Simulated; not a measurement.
Ideal-gas functions of `S[SiH](S)S` at 400 K and 1 bar, from a frequency run at PBE0-D4/def2-TZVP.

Molar mass 128.32 g/mol, point group C1 (symmetry number 1), electronic degeneracy 1, moments of inertia 200.446, 238.231, 405.047 u Å². Harmonic wavenumbers (cm⁻¹, unscaled): 52, 149, 163, 188, 217, 245, 443, 545, 554, 686, 703, 782, 799, 822, 2224, 2704, 2706, 2712.

Use S(trans) = R[1.5 ln M + 2.5 ln T − 1.1517]; rotational temperatures θ = 24.2544 K / I; S(rot) = R[ln(√π/σ · √(T³/θAθBθC)) + 1.5]; for each mode x = 1.438777 ν̃/T, S = R[x/(eˣ − 1) − ln(1 − e⁻ˣ)] and H = RT x/(eˣ − 1); 1 cm⁻¹ = 0.0119627 kJ/mol; R = 8.31446 J/(mol·K).

Question: By hand: the entropy, in J/(mol·K).

Answer: Translation 175.5. Rotation: θ = 0.121, 0.1018, 0.0599 K, giving 121.9. Vibration, mode by mode: 22.27, 13.60, 12.87, 11.72, 10.58, 9.63, 5.27, 3.93, 3.83, 2.64, 2.51, 2.01, 1.91, 1.79, 0.03, 0.01, 0.01, 0.01, in all 104.6. Electronic 0.0. Sum 402.0 J/(mol·K).

Question: By hand: H − E and G − E in kJ/mol, counted from the electronic energy.

Answer: Zero-point energy ½ × 16694 × 0.0119627 = 99.9; thermal vibration 21.3; translation, rotation and pV give 4 RT = 13.3. H − E = 134.5 kJ/mol, and G − E = 134.5 − 400 × 402.0/1000 = -26.3 kJ/mol.

Vibration gives 26 % of the entropy, 35.9 J/(mol·K) of it from the modes under 150 cm⁻¹: soft modes count most, and the harmonic formula is weakest for them. The sum counts one conformer and one mirror image; others add a mixing term.

Wall-clock times of runs on this molecule (8 atoms): PBE0-D4/def2-TZVP relaxation, 1.8 min; PBE0-D4/def2-TZVP vibrational analysis, 4.6 min. They ran on 2 threads (processor not recorded). The program was a development build.
